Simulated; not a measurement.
`FC[Se][SiH3]` and `FC[Se][AlH2]` differ in one atom or group.

PBE0-D4/def2-TZVP geometries, multiplicity 1. Each molecule was computed in one conformer, which needn't be the lowest.

Scalar relativity is left out up to krypton.

```json
{"property": "size of the dipole moment (B3LYP/def2-TZVPP) / D", "`FC[Se][SiH3]`": "1.35"}
{"property": "LUMO energy (B3LYP/def2-TZVPP) / eV", "`FC[Se][SiH3]`": "-0.53"}
{"property": "HOMO energy (PBE/def2-TZVPP) / eV", "`FC[Se][SiH3]`": "-5.95"}
{"property": "HOMO energy (B3LYP/def2-TZVPP) / eV", "`FC[Se][SiH3]`": "-6.86"}
{"property": "HOMO–LUMO gap (PBE0/def2-TZVPP) / eV", "`FC[Se][SiH3]`": "6.79"}
{"property": "LUMO energy (PBE/def2-TZVPP) / eV", "`FC[Se][SiH3]`": "-1.16"}
```

Problem. Give the same properties after the change, and the shifts. (Estimate.)

Solution. Computed: 
```csv
property,`FC[Se][AlH2]`,shift
size of the dipole moment (B3LYP/def2-TZVPP) / D,2.30,0.95
LUMO energy (B3LYP/def2-TZVPP) / eV,-1.19,-0.66
HOMO energy (PBE/def2-TZVPP) / eV,-5.51,0.44
HOMO energy (B3LYP/def2-TZVPP) / eV,-6.42,0.44
HOMO–LUMO gap (PBE0/def2-TZVPP) / eV,5.68,-1.11
LUMO energy (PBE/def2-TZVPP) / eV,-1.87,-0.71
```

With PBE0 the HOMO rises by 0.44 eV and the LUMO falls by 0.68 eV, so the gap narrows by about 1.12 eV. PBE moves the HOMO by 0.44 eV and ωB97M-V by 0.45 eV. Dipoles are sizes alone; their direction can turn.

B3LYP here is the variant with VWN-RPA as its local correlation; programs differ in this.

Spin–orbit coupling is left out; it splits and shifts lone-pair levels of the heavy atoms by tenths of an eV.

Positive LUMOs are unbound, so they and the gaps depend on the basis.

Wall times of runs on species here (8 to 9 atoms): PBE0-D4/def2-TZVPP single point (2 runs), 2.3 to 2.5 s each; wB97M-V/def2-TZVPP single point (2 runs), 7.5 to 9.5 s each; PBE0-D4/def2-TZVP relaxation (2 runs), 32 to 34 s each. They ran on 4 threads of AMD EPYC 7B13 or Arm Neoverse V1. The hosts were shared with other jobs. The program was a development build.
